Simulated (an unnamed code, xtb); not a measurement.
**Ligand exchange: C3H8AlF + C2H6O → C3H9AlO + C2H5F**

Gas-phase species: C3H8AlF `C[CH2][Al]([CH3])[F]`, singlet; C2H6O (ethanol) `CCO`, singlet; C3H9AlO `C[CH2][Al]([CH3])[OH]`, singlet; C2H5F `CCF`, singlet. The partners trade F for OH: Al–F and C–OH bonds give way to Al–OH and C–F.

Shapes, held fixed at every level: PBE0-D4/def2-TZVP. Flexible molecules stand in one conformer, not always the lowest. Programs: unnamed code, xtb 6.7.1. Electronic energies: no zero-point or thermal term.

(1) Estimate ΔE of this reaction.

Results:

(1) The highest level, CCSD(T)/CBS estimate, gives ΔE = +46.9 kJ/mol; the levels span +42.9 to +53.6. The column of differences is taken from that level and isn't an error. No measured value is set beside it here. The CBS estimate extrapolates MP2 from def2-TZVPP and def2-QZVPP and adds CCSD(T) − MP2 in the triple-zeta set, cores frozen.

```csv
level,kind,ΔE (kJ/mol),less CCSD(T)/CBS estimate
GFN2-xTB,semi-empirical,+52.9,+6.0
HF/def2-TZVPP,Hartree–Fock,+42.9,-4.0
PBE-D4/def2-TZVPP,GGA,+43.4,-3.5
BHLYP-D4/def2-TZVPP,global hybrid,+43.3,-3.6
wB97X-V/def2-TZVPP,range-separated hybrid,+43.5,-3.4
MP2/def2-SVP,perturbation theory,+53.6,+6.7
CCSD(T)/def2-TZVPP,coupled cluster or CI,+45.3,-1.6
CCSD/def2-TZVPP,coupled cluster or CI,+45.6,-1.3
CCSD(T)/CBS estimate,coupled cluster or CI,+46.9,0.0
```
